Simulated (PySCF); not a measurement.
The PySCF input:
```python
from pyscf import gto, scf, dft

mol = gto.M(
    atom='''
C     2.32556115   -0.20834376    0.29811956
C     0.98503650   -0.26161160   -0.42223142
C    -0.00858686   -1.38812283   -0.11399716
O    -1.21855486   -0.73735371    0.07135458
C    -1.05925582    0.60732340    0.08089504
O    -1.86322284    1.40783606    0.37270271
O     0.22765050    0.88872823   -0.30740775
H     2.15478124    0.01429705    1.35681658
H     2.94634342    0.60110212   -0.08696375
H     2.85758265   -1.15053860    0.19707799
H     1.29234784   -0.32532919   -1.49964746
H    -0.14367261   -2.14679243   -0.90668643
H     0.26910511   -1.96189490    0.78949089
''',
    basis='sto-3g',
    charge=1,
    spin=1,
    verbose=4,
)

mf = dft.UKS(mol)
mf.xc = 'pbe0'
mf.kernel()
```

**Question.** What does this run give for the Mulliken (on the basis functions themselves) charges in atom order, HOMO energy, nuclear repulsion energy, <S^2>?

**Answer.** 
```yaml
Mulliken (on the basis functions themselves) charges in atom order: C1 -0.24, C2 0.04, C3 -0.05, O4 -0.07, C5 0.41, O6 -0.05, O7 -0.02, H8 0.13, H9 0.14, H10 0.14, H11 0.20, H12 0.19, H13 0.18
HOMO energy: -12.86 eV
nuclear_repulsion_energy: 320.6230 Eh
"<S^2>": 0.763
```

These values belong to the state on which the SCF converged, which isn't shown to be the lowest.
